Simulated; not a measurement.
`COBBr` + `NC(N)=O` → `COB(N)Br` + `NC=O`  (formal exchange of groups at a B–H bond)

Calculated with an electronic-structure code (gas phase, PBE0-D4/def2-TZVP geometries, no zero-point term in ΔE). CBS: MP2 limit from def2 TZ/QZ plus the TZ coupled-cluster correction, frozen cores. This one scheme is used for every species. DFT in def2-TZVPP. For Br outer-core shells are correlated without core-valence functions, which leaves a few kJ/mol of doubt a bond. Scalar relativity is left out up to krypton. Each species was taken in one conformer, which may not be the lowest.

`COBBr`:

```xyz
8

C    -0.810    0.269    0.765
O     0.532    0.275    0.309
B     0.887   -0.296   -0.839
Br    2.734   -0.225   -1.354
H    -1.145    1.302    0.875
H    -1.466   -0.256    0.066
H    -0.844   -0.221    1.739
H     0.112   -0.849   -1.561
```

`NC(N)=O`:

Cartesian coordinates in Å:
```
N -0.463 1.083 -0.080
C -0.261 -0.197 0.384
N 0.716 -0.892 -0.292
O -0.887 -0.669 1.307
H -1.026 1.647 0.534
H 0.309 1.562 -0.513
H 0.721 -1.877 -0.085
H 0.891 -0.656 -1.254
```

`COB(N)Br`:

```xyz
10

C     1.377   -1.010   -0.052
O     0.658    0.178    0.200
B    -0.665    0.332   -0.027
N    -1.294    1.545    0.251
Br   -1.751   -1.124   -0.751
H     0.978   -1.844    0.530
H     1.343   -1.274   -1.112
H     2.411   -0.830    0.240
H    -0.785    2.327    0.624
H    -2.272    1.700    0.097
```

`NC=O`:

Cartesian coordinates in Å:
```
N 0.450 0.132 0.509
C -0.432 -0.124 -0.482
O -1.632 -0.076 -0.368
H 0.107 0.384 1.421
H 1.439 0.074 0.352
H 0.068 -0.390 -1.432
```

(1) Is it downhill or uphill in electronic energy at CCSD(T)/CBS, and by how much? (Estimate.)

(2) What do these levels give: r2SCAN-D4, B2PLYP, HF/def2-TZVPP, SCS-MP2/def2-TZVPP, CCSD/def2-TZVPP, SCS-MP2/def2-QZVPP? (Estimate.)

Largest T1 diagnostic among the species: 0.016.

Results:

(1) The calculation gave: Downhill: ΔE = -102.7 kJ/mol.

(2) The program gave: r2SCAN-D4 -99.4, B2PLYP -100.6, HF/def2-TZVPP -92.1, SCS-MP2/def2-TZVPP -102.2, CCSD/def2-TZVPP -99.9, SCS-MP2/def2-QZVPP -103.6 kJ/mol.

The D4 term adds −3.9 kJ/mol with B3LYP and −2.1 kJ/mol with PBE0; it sums over pairs of atoms, weighted by their polarisabilities, and B3LYP, whose exchange is more repulsive, gets the larger term. In def2-TZVPP, CCSD(T) changes the Hartree–Fock value by −8.4 kJ/mol (the triples alone add −0.7 kJ/mol) and MP2 changes it by −12.3 kJ/mol.

B3LYP here is the variant with VWN-RPA as its local correlation; programs differ in this.

Wall-clock times of runs on species here (6 to 10 atoms): PBE0-D4/def2-TZVPP single point (4 runs), 0.3 to 4.9 s each on 2 to 4 threads; r2SCAN-D4/def2-TZVPP single point (4 runs), 0.55 to 7.5 s each on 2 to 4 threads; MP2/def2-QZVPP single point (3 runs), 3.5 to 9 s each on 2 to 4 threads, plus one NVIDIA H100 GPU for one of the runs; PBE0-D4/def2-TZVP relaxation (4 runs), 1.9 to 39 s each on 2 to 4 threads, plus one NVIDIA H100 GPU for one of the runs; CCSD(T)/def2-TZVPP single point (4 runs), 1.8 to 37 s each on 2 to 4 threads, plus one NVIDIA H100 GPU for one of the runs; PBE0-D4/def2-TZVP vibrational analysis (3 runs), 7 to 51 s each on 2 to 4 threads. They ran on various AMD EPYC and Arm Neoverse processors (where recorded). Some hosts and some GPUs were shared with other jobs. The program was a development build.
